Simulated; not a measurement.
Pt3+, 75 electrons, occupied as [Xe] 4f14 5d7.

Method: scalar-relativistic Kohn-Sham, LDA (Slater exchange, VWN5 correlation), spin-polarised, spherical densities, finite nucleus; open shells are filled with parallel spins first (spin-orbit coupling, left out, can overturn this in heavy ions); Fermi nuclear charge, rms radius 5.427 fm; computed with a radial shooting solver on a logarithmic mesh with Libxc functionals.

Energy parts (Ry):
total: -36794.4256
kinetic: 41004.2831
electron-nucleus: -91238.1877
Hartree: 14125.1184
exchange-correlation: -685.6395

Orbitals (lengths in bohr, moments of r in powers of bohr; <r^-3> diverges for s and p1/2):
orbital,occ.,eigenvalue (Ry),<r^-3>
1s up,1,-5760.001,-
1s down,1,-5760.001,-
2s up,1,-1014.230,-
2s down,1,-1014.214,-
2p up,3,-880.0011,24220
2p down,3,-879.9876,24220
3s up,1,-240.2150,-
3s down,1,-240.2069,-
3p up,3,-201.1062,5510
3p down,3,-201.0976,5510
3d up,5,-158.5321,690.0
3d down,5,-158.5198,690.0
4s up,1,-53.62469,-
4s down,1,-53.60792,-
4p up,3,-40.78795,1320
4p down,3,-40.77108,1320
4d up,5,-25.17086,143.8
4d down,5,-25.15085,143.8
5s up,1,-10.14515,-
5s down,1,-10.03494,-
4f up,7,-7.80635,27.15
4f down,7,-7.77763,27.23
5p up,3,-6.75746,221.4
5p down,3,-6.62588,223.9
5d up,5,-2.93451,14.29
5d down,2,-2.79088,14.26
6s up,0,-2.44827,-
6s down,0,-2.35367,-
6p up,0,-1.74263,31.83
6p down,0,-1.67894,29.52
6d up,0,-0.97082,2.166
6d down,0,-0.94656,2.048
5f up,0,-0.74598,0.2287
5f down,0,-0.71237,0.1680

The highest occupied level is 5d down at -37.972 eV. For comparison, the ionisation energy in NIST's Atomic Spectra Database is 43 eV (theoretical). In exact Kohn-Sham theory the highest level is minus the ionisation energy, but local and semilocal functionals leave it too shallow, through self-interaction and a potential that decays too fast; potentials with the right tail come closer. The spin density at the nucleus is -14.78 e/bohr^3 (1s -0.35, 2s -1.46, 3s -0.13, 4s 0.96, 5s -13.81). The electron density at the nucleus is 2.107e+06 e/bohr^3 (large components only). Spin moment in Bohr magnetons: 3. The density falls to 0.001 e/bohr^3 at r = 3.32 bohr. Summed over all electrons, <r^2> = 37.48 bohr^2, which gives a Langevin (diamagnetic) susceptibility term of -29.7 x 10^-6 cm^3/mol.

Run on one thread of a shared host, so times are rough (Arm Neoverse N1): 0.39 s of CPU time, 0.39 s wall, 15 iterations on 2259 mesh points.
